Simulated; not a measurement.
Input (wB97X-V/def2-TZVPD):

Input:
```yaml
crystal:
  periodic: [false, false, false]
  atoms:
    - {symbol: Te, position_ang: [-0.00000000, -0.00000000, -0.55241785]}
    - {symbol: Cl, position_ang: [0.00000000, 0.00000000, 1.68974872]}
basis:
  gaussian:
    orbitals: def2-TZVPD
hamiltonian:
  xc: {name: wB97X-V}
total_charge: 2
magnetization: {spin_polarized: true, initial_magnetization: 1}
```

End of the output:

```
WARN dft: RAYON_NUM_THREADS=1 ignored (pool sized by the plan → 1); use --threads N
Functional definition: wB97X-V
integrals: 0.05 GiB planned
763 factors; their error is unknown
integrals: 0.08 GiB planned
169 factors; integrals over basis functions are off by at most 1.1e-4 eV
mean field: 0.60 GiB planned
mean field evaluation 1: about -19778.8521 eV, gradient 4.1e1 eV
mean field evaluation 2: about -19743.5151 eV, gradient 8.6e1 eV
mean field evaluation 4: about -19788.0380 eV, gradient 2.4e0 eV
mean field evaluation 8: about -19788.0684 eV, gradient 1.3e-1 eV
mean field evaluation 16: about -19788.1928 eV, gradient 1.2e-2 eV
mean field evaluation 32: about -19788.1928 eV, gradient 4.3e-5 eV
mean field -19788.19277491 eV, -727.2026715591 hartree, gradient 4.3e-5 eV, S^2 0.757732; 2 other end points of the search recorded, 0 dependent functions left out
reference -19788.19277388 eV, -727.2026715212 hartree; 20, 19 occupied and 85, 86 virtual orbitals, 763 factors
Total energy: -19788.19277388 eV, -727.2026715212 hartree
```
